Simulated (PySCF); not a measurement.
H10Si4, triplet, at the geometry of the source list (a higher spin typed on purpose: for a closed-shell molecule this is an excited state); HF/3-21G (PySCF).

Starting point, a job that works:

The PySCF input:
```python
from pyscf import gto, scf

mol = gto.M(
    atom='''
Si   -0.007900    2.108500   -0.742900
Si    0.052400    0.167200    0.539700
Si    1.918400   -1.145100    0.078200
Si   -1.934300   -1.039300    0.419500
H     1.201500    2.926100   -0.623400
H    -0.142900    1.776200   -2.163800
H    -1.131200    2.990100   -0.416800
H     0.189400    0.604500    1.951000
H     3.187600   -0.428500    0.223200
H     1.872400   -1.627700   -1.304800
H     2.021200   -2.334400    0.927000
H    -1.951000   -2.225300    1.278900
H    -3.117300   -0.255300    0.781800
H    -2.158300   -1.517000   -0.947700
''',
    basis='3-21g',
    charge=0,
    spin=2,
    verbose=3,
)

mf = scf.UHF(mol)
mf.kernel()
mf.analyze()
```

It converges to -1155.10281 Eh.

Edit:
```diff
     basis='3-21g',
-    charge=0,
+    charge=1,
     spin=2,
```

Question: What happens when this is run?

Answer: The charge was typed as 1. The run stops with an error: `RuntimeError: Electron number 65 and spin 2 are not consistent`.

Edit:
```diff
     atom='''
-Si   -0.007900    2.108500   -0.742900
-Si    0.052400    0.167200    0.539700
-Si    1.918400   -1.145100    0.078200
-Si   -1.934300   -1.039300    0.419500
-H     1.201500    2.926100   -0.623400
-H    -0.142900    1.776200   -2.163800
-H    -1.131200    2.990100   -0.416800
-H     0.189400    0.604500    1.951000
-H     3.187600   -0.428500    0.223200
-H     1.872400   -1.627700   -1.304800
-H     2.021200   -2.334400    0.927000
-H    -1.951000   -2.225300    1.278900
-H    -3.117300   -0.255300    0.781800
-H    -2.158300   -1.517000   -0.947700
+Si   -0.00790000    2.10850000   -0.74290000
+Si    0.05240000    0.16720000    0.53970000
+Si    1.91840000   -1.14510000    0.07820000
+Si   -1.93430000   -1.03930000    0.41950000
+H     1.20150000    2.92610000   -0.62340000
+H    -0.14290000    1.77620000   -2.16380000
+H    -1.13120000    2.99010000   -0.41680000
+H     0.18940000    0.60450000    1.95100000
+H     3.18760000   -0.42850000    0.22320000
+H     1.89770000   -1.36227000   -0.54415000
+H     2.02120000   -2.33440000    0.92700000
+H    -1.95100000   -2.22530000    1.27890000
+H    -3.11730000   -0.25530000    0.78180000
+H    -2.15830000   -1.51700000   -0.94770000
 ''',
```

Question: Predict the outcome of the edited job.

Answer: Atom 10 was placed far too close to atom 3. The run ends without an error, but with the wrong result: -1154.03352 Eh against -1155.10281 Eh for the correct input (671.0 kcal/mol). Signs: nuclear repulsion 335.67 Eh in place of 328.60 Eh.

Edit:
```diff
-mf = scf.UHF(mol)
+mf = scf.RHF(mol)
 mf.kernel()
```

Question: What happens when this is run?

Answer: A restricted method was typed for an open shell. The run ends without an error, but with the result of another method (restricted open-shell): -1155.09998 Eh against -1155.10281 Eh for the correct input (1.78 kcal/mol). Signs: <S^2> 2.00 in place of 2.01.
